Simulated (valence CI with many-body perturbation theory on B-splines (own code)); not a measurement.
Ac75+: magnetic and hyperfine properties of the levels

Calculated by configuration interaction combined with many-body perturbation theory (CI+MBPT): four valence electrons over a frozen Dirac-Fock core [Ne], a basis of 11 s, 11 p, 10 d, 8 f, 5 g, 2 h functions for each j, with the one-electron correlation potential Σ1 (screened to all orders), the two-electron term Σ2, the three-electron term Σ3, Breit, model QED; selected single and double excitations, second order for the rest, scaled by the run's own slope (own B-spline code, finite nucleus).

The last digits are not significant, and no measured levels were compared; by estimate large intervals hold to a few tenths of a per cent, small ones and those within an open d or f shell to about a per cent. Among the levels kept, up to 590 cm⁻¹ of a level comes from second order outside the variational space, and about a tenth of that is noise between levels of different J, which matters for small intervals.

A/g_I is the dipole constant over the nuclear g factor μ/I (μ in nuclear magnetons, uniformly magnetised nucleus), B/Q the quadrupole constant per barn. Both hold the static response of the core; the bare values leave it out. Large factors of s and p1/2 electrons are usually good to 5 to 10 %; those of open d and f shells near neutrality can be off by tens of per cent, and small factors of p3/2, d and f electrons come from cancelling terms and can be off by a factor of two or in sign, in half-filled shells by more. B is blank for J = 1/2, where it vanishes, and for nearly pure S terms. Energies count from the lowest level. Levels with J = 0 are left out.

Levels are named by their leading jj configuration (3d3/2^4 stands for four electrons in 3d with j = 3/2), which in mixed levels can hold well under half, so a name can repeat and another be missing. Letters in brackets count levels of one name in rising energy.

```tsv
Level	E (eV)	g	A/g_I (MHz)	A/g_I bare	B/Q (MHz/b)	B/Q bare
(3s^2 3p1/2 3p3/2) J=1	869.8	1.483	-783000	-766000	435000	431000
(3s^2 3p1/2 3p3/2) J=2	881.0	1.149	1610000	1590000	834000	825000
(3s 3p1/2^2 3p3/2) J=2	1100.8	1.491	3930000	3870000	831000	822000
(3s 3p1/2^2 3p3/2) J=1	1132.0	1.042	-2670000	-2620000	395000	391000
(3s^2 3p1/2 3d3/2) J=2	1147.9	0.749	1490000	1480000	181000	184000
(3s^2 3p1/2 3d3/2) J=1	1209.3	0.894	-1540000	-1510000	167000	167000
(3s^2 3p1/2 3d5/2) J=2	1364.2	1.273	-707000	-689000	134000	137000
(3s^2 3p1/2 3d5/2) J=3	1366.8	1.093	937000	928000	147000	150000
(3s 3p1/2^2 3d3/2) J=1	1384.8	0.457	-3410000	-3340000	76900	78800
(3s 3p1/2^2 3d3/2) J=2	1394.5	1.100	3840000	3770000	150000	154000
(3s 3p1/2^2 3d5/2) J=3	1595.2	1.326	2530000	2490000	142000	146000
(3s 3p1/2^2 3d5/2) J=2	1613.2	1.031	-2340000	-2290000	116000	118000
(3s^2 3p3/2^2) J=2	1760.5	1.309	421000	418000	36500	36100
(3s 3p1/2 3p3/2^2) J=2 [a]	1956.3	1.519	2350000	2320000	102000	101000
(3s 3p1/2 3p3/2^2) J=3	1981.1	1.304	3460000	3410000	35800	35500
(3s 3p1/2 3p3/2^2) J=2 [b]	2010.1	1.090	474000	473000	-18900	-18400
(3s 3p1/2 3p3/2^2) J=1 [a]	2012.8	1.251	2300000	2270000	-564000	-559000
(3s 3p1/2 3p3/2^2) J=1 [b]	2029.2	1.321	2990000	2940000	491000	486000
(3s^2 3p3/2 3d3/2) J=3	2065.2	1.065	431000	432000	977000	971000
(3s^2 3p3/2 3d3/2) J=1	2076.1	1.117	561000	559000	-440000	-437000
(3s^2 3p3/2 3d3/2) J=2	2077.2	1.050	-90700	-80500	-51300	-50800
(3s 3p1/2 3p3/2 3d3/2) J=2 [a]	2218.7	1.114	924000	916000	-46600	-46100
(3s^2 3p3/2 3d5/2) J=4	2225.8	1.231	211000	213000	1050000	1050000
(3s 3p1/2 3p3/2 3d3/2) J=1 [a]	2228.3	1.101	1310000	1290000	-393000	-391000
(3s 3p1/2 3p3/2 3d3/2) J=3 [a]	2235.7	1.110	2230000	2190000	333000	331000
(3s^2 3p3/2 3d5/2) J=2	2239.3	1.208	130000	135000	-564000	-557000
(3p1/2^2 3p3/2^2) J=2	2250.8	1.225	1560000	1540000	-51100	-51600
(3s 3p1/2 3p3/2 3d3/2) J=4	2258.0	1.132	2720000	2670000	911000	906000
(3s^2 3p3/2 3d5/2) J=3	2264.6	1.205	227000	229000	-65600	-61900
(3s 3p1/2 3p3/2 3d3/2) J=2 [b]	2274.5	0.905	1790000	1760000	-306000	-302000
(3s^2 3p3/2 3d5/2) J=1	2278.7	1.069	-78900	-70300	141000	140000
(3s 3p1/2 3p3/2 3d3/2) J=3 [b]	2285.1	1.191	2140000	2110000	723000	717000
(3s 3p1/2 3p3/2 3d3/2) J=1 [b]	2291.0	1.579	5640000	5540000	305000	303000
(3s 3p1/2 3p3/2 3d3/2) J=3 [c]	2295.2	0.981	567000	565000	727000	724000
```

Task: Take the isotope of mass number 227, with I = 3/2, μ = 1.1 μN and Q = 1.74 b. What is the hyperfine structure of (3s^2 3p1/2 3d3/2) J=2?

Result: From the table A = 1090000 MHz, B = 314000 MHz. Shifts from the centre of gravity in MHz: F = 1/2: -4630000, F = 3/2: -3270000, F = 5/2: -741000, F = 7/2: 3350000.

Cost: the calculation behind this needed 2.2 min of wall time on one thread of Intel Xeon Platinum 8488C (Sapphire Rapids). The host was shared, so the time is rough.
